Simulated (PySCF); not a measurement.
C2H4ClFSi2, SMILES F[SiH2]C#C[SiH2]Cl. Atoms are numbered in the order given.

```xyz
10

Si     2.7374     0.5760    -0.4322
F      3.7138    -0.7185    -0.4112
C      1.0177     0.0170    -0.1401
C     -0.1389    -0.3340     0.0535
Si    -1.8645    -0.8772     0.3445
Cl    -3.0978     0.7771     0.3312
H      2.8305     1.2129    -1.7697
H      3.1514     1.4942     0.6581
H     -2.2817    -1.7967    -0.7447
H     -1.9562    -1.5347     1.6732
```
Charge 0, spin multiplicity 1.

Coordinates come from a PBE0-D3(BJ)/def2-SVP optimisation. The structure was generated by enumeration, and PubChem lists no compound with its InChIKey, so it may never have been made.

Computed with PBE0-D3(BJ)/def2-SVP run with PySCF.

Frequencies are harmonic and unscaled.

A small imaginary wavenumber (i) marks a very flat motion, where grid noise or a shallow saddle decides the sign.

Question: List the normal modes with their intensities. (The exact figures need the calculation; the answer reports its results.)

Answer: 
```json
[
 {"mode": "1", "ν (cm⁻¹)": "9i", "IR (km/mol)": "2.6", "Raman (Å⁴/amu)": "0.6", "depolarisation": "0.75", "moving atoms (share of kinetic energy)": "F 42 %, Si 20 %, Cl 16 %, H 14 %"},
 {"mode": "2", "ν (cm⁻¹)": "54", "IR (km/mol)": "1.7", "Raman (Å⁴/amu)": "0.8", "depolarisation": "0.73", "moving atoms (share of kinetic energy)": "C 31 %, Cl 30 %, Si 17 %, F 17 %"},
 {"mode": "3", "ν (cm⁻¹)": "103", "IR (km/mol)": "2.4", "Raman (Å⁴/amu)": "0.0", "depolarisation": "–", "moving atoms (share of kinetic energy)": "C 63 %, H 24 %, Si 13 %"},
 {"mode": "4", "ν (cm⁻¹)": "125", "IR (km/mol)": "0.2", "Raman (Å⁴/amu)": "4.1", "depolarisation": "0.72", "moving atoms (share of kinetic energy)": "F 44 %, Cl 29 %, C 13 %, Si 13 %"},
 {"mode": "5", "ν (cm⁻¹)": "303", "IR (km/mol)": "7.0", "Raman (Å⁴/amu)": "9.2", "depolarisation": "0.75", "moving atoms (share of kinetic energy)": "C 71 %, H 19 %"},
 {"mode": "6", "ν (cm⁻¹)": "304", "IR (km/mol)": "26.1", "Raman (Å⁴/amu)": "2.5", "depolarisation": "0.75", "moving atoms (share of kinetic energy)": "C 60 %, Si 14 %, F 13 %"},
 {"mode": "7", "ν (cm⁻¹)": "372", "IR (km/mol)": "0.8", "Raman (Å⁴/amu)": "7.7", "depolarisation": "0.46", "moving atoms (share of kinetic energy)": "C 46 %, Si 38 %"},
 {"mode": "8", "ν (cm⁻¹)": "474", "IR (km/mol)": "1.8", "Raman (Å⁴/amu)": "1.9", "depolarisation": "0.26", "moving atoms (share of kinetic energy)": "Si 50 %, C 43 %"},
 {"mode": "9", "ν (cm⁻¹)": "568", "IR (km/mol)": "74.9", "Raman (Å⁴/amu)": "8.9", "depolarisation": "0.30", "moving atoms (share of kinetic energy)": "Si 52 %, Cl 42 %"},
 {"mode": "10", "ν (cm⁻¹)": "610", "IR (km/mol)": "63.1", "Raman (Å⁴/amu)": "4.6", "depolarisation": "0.75", "moving atoms (share of kinetic energy)": "H 71 %, Si 18 %, C 10 %"},
 {"mode": "11", "ν (cm⁻¹)": "661", "IR (km/mol)": "80.4", "Raman (Å⁴/amu)": "1.5", "depolarisation": "0.75", "moving atoms (share of kinetic energy)": "H 65 %, Si 18 %, C 15 %"},
 {"mode": "12", "ν (cm⁻¹)": "719", "IR (km/mol)": "0.0", "Raman (Å⁴/amu)": "4.5", "depolarisation": "0.75", "moving atoms (share of kinetic energy)": "H 92 %"},
 {"mode": "13", "ν (cm⁻¹)": "738", "IR (km/mol)": "10.7", "Raman (Å⁴/amu)": "21.8", "depolarisation": "0.75", "moving atoms (share of kinetic energy)": "H 92 %"},
 {"mode": "14", "ν (cm⁻¹)": "819", "IR (km/mol)": "272.3", "Raman (Å⁴/amu)": "0.8", "depolarisation": "0.27", "moving atoms (share of kinetic energy)": "C 69 %, Si 25 %"},
 {"mode": "15", "ν (cm⁻¹)": "868", "IR (km/mol)": "483.0", "Raman (Å⁴/amu)": "5.7", "depolarisation": "0.73", "moving atoms (share of kinetic energy)": "H 88 %, Si 8 %"},
 {"mode": "16", "ν (cm⁻¹)": "879", "IR (km/mol)": "71.5", "Raman (Å⁴/amu)": "13.5", "depolarisation": "0.73", "moving atoms (share of kinetic energy)": "H 41 %, F 41 %, Si 17 %"},
 {"mode": "17", "ν (cm⁻¹)": "932", "IR (km/mol)": "268.5", "Raman (Å⁴/amu)": "15.9", "depolarisation": "0.61", "moving atoms (share of kinetic energy)": "H 77 %, Si 15 %"},
 {"mode": "18", "ν (cm⁻¹)": "948", "IR (km/mol)": "50.1", "Raman (Å⁴/amu)": "41.4", "depolarisation": "0.65", "moving atoms (share of kinetic energy)": "H 93 %"},
 {"mode": "19", "ν (cm⁻¹)": "964", "IR (km/mol)": "206.9", "Raman (Å⁴/amu)": "9.1", "depolarisation": "0.60", "moving atoms (share of kinetic energy)": "H 71 %, Si 21 %"},
 {"mode": "20", "ν (cm⁻¹)": "2253", "IR (km/mol)": "0.6", "Raman (Å⁴/amu)": "363.0", "depolarisation": "0.25", "moving atoms (share of kinetic energy)": "C 99 %"},
 {"mode": "21", "ν (cm⁻¹)": "2274", "IR (km/mol)": "90.3", "Raman (Å⁴/amu)": "189.3", "depolarisation": "0.06", "moving atoms (share of kinetic energy)": "H 98 %"},
 {"mode": "22", "ν (cm⁻¹)": "2280", "IR (km/mol)": "76.8", "Raman (Å⁴/amu)": "113.5", "depolarisation": "0.75", "moving atoms (share of kinetic energy)": "H 95 %"},
 {"mode": "23", "ν (cm⁻¹)": "2285", "IR (km/mol)": "66.3", "Raman (Å⁴/amu)": "281.0", "depolarisation": "0.07", "moving atoms (share of kinetic energy)": "H 98 %"},
 {"mode": "24", "ν (cm⁻¹)": "2289", "IR (km/mol)": "113.4", "Raman (Å⁴/amu)": "90.3", "depolarisation": "0.75", "moving atoms (share of kinetic energy)": "H 95 %"}
]
```
